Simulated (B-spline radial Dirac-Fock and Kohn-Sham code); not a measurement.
# U 7s: cross section and angular parameters

System: neutral uranium, configuration [Rn] 5f3 6d1 7s2; threshold 5.54 eV (orbital energy of the model). Level of theory: Dirac-Hartree-Slater photoionisation with a Latter tail; cross sections with all multipoles, angular parameters from the dipole term and its interference with E2; a B-spline atomic structure program.

```csv
hν (eV),σ (kb),β,γ
70.3,14.0,-0.266,-0.081
80,11.9,-0.090,-0.069
97.9,9.22,0.174,-0.040
100,8.98,0.201,-0.036
110,8.00,0.319,-0.017
134,6.32,0.549,0.029
150,5.54,0.668,0.061
157,5.25,0.713,0.074
177,4.55,0.823,0.110
197,4.00,0.912,0.143
199,3.95,0.920,0.146
374,1.76,1.302,0.350
400,1.61,1.332,0.371
551,1.03,1.448,0.459
587,0.940,1.468,0.475
600,0.911,1.475,0.480
814,0.586,1.557,0.544
1020,?,?,?
1190,0.330,1.636,0.588
1253.6,0.305,1.645,0.590
1486.9,0.234,1.674,0.589
1490,0.233,1.674,0.589
1840,0.167,1.705,0.573
2600,0.0959,1.748,0.504
2880,0.0809,1.758,0.472
3610,0.0553,1.779,0.384
3910,0.0482,1.786,0.348
7830,0.0143,1.833,-0.013
9251.7,0.0105,1.841,-0.091
9990,0.00913,1.845,-0.122
```

Q: Give the values at 1020 eV.

A: σ = 0.418 kb, β = 1.607, γ = 0.577. For an s subshell δ is negligible.

Values without a named source are computed, but for edge energies of neutral atoms, which are taken from tables.
